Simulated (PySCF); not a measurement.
Relativistic effects on the NMR shieldings of `InChI=1S/C2HF2IO/c3-1(4)2(5)6/h1H`

Bonds (- single, = double, # triple, : aromatic): O1=C2 1.176 Å, C2-I3 2.171 Å, C2-C4 1.541 Å, C4-F5 1.338 Å, C4-F6 1.334 Å. C4 carries H7.

[PySCF 2.14.0: GIAO shieldings; PBE0/pcJ-1 (dyall-v2z on I), gas phase, Gaussian nuclear model, structure from PBE0-D3(BJ)/def2-SVP]

Equivalent atoms are averaged.

Isotropic shieldings, Schrödinger Hamiltonian:
| atoms | σ (ppm) |
| --- | --- |
| I3 | 3014 |
| F5/F6 | 316.7 |
| O1 | -374.5 |
| C2 | -14.5 |
| C4 | 69.5 |
| H7 | 25.87 |

**Question.** Give the shieldings of the two-component calculation and the changes.

**Answer.** 
```csv
atoms,place against the nearest atom past Zn,scalar change,spin change,"σ, full (ppm)"
I3,itself,-189,+1406,4231
F5/F6,3 bonds away,-0.8,+6.1,322.1
O1,2 bonds away,+5.2,+5.2,-364.1
C2,bonded,-1.7,+40.1,23.8
C4,2 bonds away,0.0,+1.3,70.7
H7,3 bonds away,-0.02,+0.23,26.07
```

Scalar change: spin-free X2C less non-relativistic. Spin change: spin–orbit X2C less spin-free X2C; at a heavy nucleus it also holds the spin-dependent field terms, which shield all compounds of the element alike (a few ppm at F already). Among H and C the largest spin change is at C2 (bonded): shielded by 40.1 ppm, so its chemical shift falls against a spin-free estimate.

**Question.** How much does spin–orbit coupling lower the total energy, and what happens to the HOMO–LUMO gap?

**Answer.** With screened-nuclear spin–orbit coupling the energy falls by 33.6 eV, nearly all of it in the cores of the heavy atoms; the gap goes from 5.92 to 5.70 eV.

Run times: 3 timed runs behind this (PBE0/pcJ-1 I:dyall-v2z NMR shielding; inputs of 7 atoms) took 50 s to 3.2 min of wall time each, on one thread of Arm Neoverse V1. The hosts were shared, so the times are rough.
